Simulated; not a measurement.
fac-MoCl3(py)3 (C₁₅H₁₅Cl₃MoN₃). The state is a quartet with charge 0. Geometry PBE-D4/def2-SVP; atoms count from 1.

```xyz
37

C    -2.6366   -1.9244   -0.3000
C    -3.9749   -1.5770   -0.5013
C    -4.3265   -0.2265   -0.6448
C    -3.3057    0.7344   -0.5824
C    -1.9903    0.3099   -0.3799
C     2.3195    0.4165   -1.2000
C     2.7989    1.3645   -2.1065
C     2.0606    1.6394   -3.2686
C     0.8694    0.9283   -3.4837
C     0.4501   -0.0061   -2.5344
C     1.2441   -0.7856    2.8993
C     1.6069    0.0311    3.9733
C     1.5621    1.4257    3.8295
C     1.1526    1.9507    2.5938
C     0.8066    1.0697    1.5664
Cl    2.6871   -2.4118    0.3735
Cl   -0.4793   -3.2131    1.6998
Cl   -0.0068   -3.1657   -1.7842
Mo    0.4280   -1.7213    0.0603
N    -1.6458   -0.9930   -0.2334
N     1.1484   -0.2493   -1.3923
N     0.8378   -0.2792    1.7021
H    -2.3155   -2.9681   -0.1756
H    -4.7315   -2.3737   -0.5451
H    -5.3735    0.0721   -0.8042
H    -3.5175    1.8082   -0.6918
H    -1.1714    1.0413   -0.3411
H     2.8827    0.1300   -0.2988
H     3.7535    1.8701   -1.9007
H     2.4153    2.3802   -4.0007
H     0.2657    1.0817   -4.3900
H    -0.4495   -0.6215   -2.6816
H     1.2505   -1.8829    2.9709
H     1.9252   -0.4382    4.9159
H     1.8440    2.0901    4.6600
H     1.1045    3.0349    2.4155
H     0.5116    1.4586    0.5809
```

In the def2 sets Mo takes a core potential; there is no spin–orbit coupling. Single mean-field runs in def2-TZVP are fitted with def2-universal-jkfit. Another isomer (quartet) lies 0.50 eV lower at PBE0-D4/def2-TZVP; other spin states weren't run for this one.

Problem. Estimate the Mulliken populations of the heavy atoms from the PBE0/def2-TZVP orbitals of the program.

Solution. 
```json
{"atom": "C1", "charge (e)": "0.03", "spin (α − β)": "0.05", "d electrons": "–"}
{"atom": "C2", "charge (e)": "-0.10", "spin (α − β)": "-0.03", "d electrons": "–"}
{"atom": "C3", "charge (e)": "-0.11", "spin (α − β)": "0.05", "d electrons": "–"}
{"atom": "C4", "charge (e)": "-0.13", "spin (α − β)": "-0.03", "d electrons": "–"}
{"atom": "C5", "charge (e)": "0.01", "spin (α − β)": "0.04", "d electrons": "–"}
{"atom": "C6", "charge (e)": "-0.03", "spin (α − β)": "0.05", "d electrons": "–"}
{"atom": "C7", "charge (e)": "-0.09", "spin (α − β)": "-0.03", "d electrons": "–"}
{"atom": "C8", "charge (e)": "-0.13", "spin (α − β)": "0.06", "d electrons": "–"}
{"atom": "C9", "charge (e)": "-0.09", "spin (α − β)": "-0.03", "d electrons": "–"}
{"atom": "C10", "charge (e)": "-0.02", "spin (α − β)": "0.06", "d electrons": "–"}
{"atom": "C11", "charge (e)": "0.04", "spin (α − β)": "0.05", "d electrons": "–"}
{"atom": "C12", "charge (e)": "-0.10", "spin (α − β)": "-0.03", "d electrons": "–"}
{"atom": "C13", "charge (e)": "-0.11", "spin (α − β)": "0.05", "d electrons": "–"}
{"atom": "C14", "charge (e)": "-0.14", "spin (α − β)": "-0.03", "d electrons": "–"}
{"atom": "C15", "charge (e)": "-0.03", "spin (α − β)": "0.04", "d electrons": "–"}
{"atom": "Cl16", "charge (e)": "-0.43", "spin (α − β)": "0.05", "d electrons": "–"}
{"atom": "Cl17", "charge (e)": "-0.46", "spin (α − β)": "0.04", "d electrons": "–"}
{"atom": "Cl18", "charge (e)": "-0.43", "spin (α − β)": "0.04", "d electrons": "–"}
{"atom": "Mo19", "charge (e)": "0.52", "spin (α − β)": "2.83", "d electrons": "4.26"}
{"atom": "N20", "charge (e)": "-0.16", "spin (α − β)": "-0.07", "d electrons": "–"}
{"atom": "N21", "charge (e)": "-0.18", "spin (α − β)": "-0.08", "d electrons": "–"}
{"atom": "N22", "charge (e)": "-0.15", "spin (α − β)": "-0.07", "d electrons": "–"}
```
Mulliken values depend strongly on the basis.

Problem. Where does the spin sit?

Solution. Summed by element: C 0.27, Cl 0.13, Mo 2.83, N -0.22, H -0.01, of 3 unpaired in all. Largest on single atoms: Mo19 2.83, N21 -0.08, N20 -0.07.

Problem. And the Mayer bond orders between heavy atoms (over 0.3)?

Solution. Cl16–Mo19 0.97 (2.38 Å); Cl17–Mo19 0.92 (2.40 Å); Cl18–Mo19 0.97 (2.38 Å); Mo19–N20 0.43 (2.22 Å); Mo19–N21 0.44 (2.19 Å); Mo19–N22 0.43 (2.22 Å); C1–C2 1.44 (1.40 Å); C1–N20 1.32 (1.36 Å); C2–C3 1.44 (1.40 Å); C3–C4 1.44 (1.40 Å); C4–C5 1.47 (1.40 Å); C5–N20 1.33 (1.36 Å); C6–C7 1.43 (1.40 Å); C6–N21 1.32 (1.36 Å); C7–C8 1.43 (1.40 Å); C8–C9 1.43 (1.40 Å); C9–C10 1.44 (1.40 Å); C10–N21 1.33 (1.36 Å); C11–C12 1.44 (1.40 Å); C11–N22 1.33 (1.36 Å); C12–C13 1.44 (1.40 Å); C13–C14 1.44 (1.40 Å); C14–C15 1.48 (1.40 Å); C15–N22 1.32 (1.36 Å).
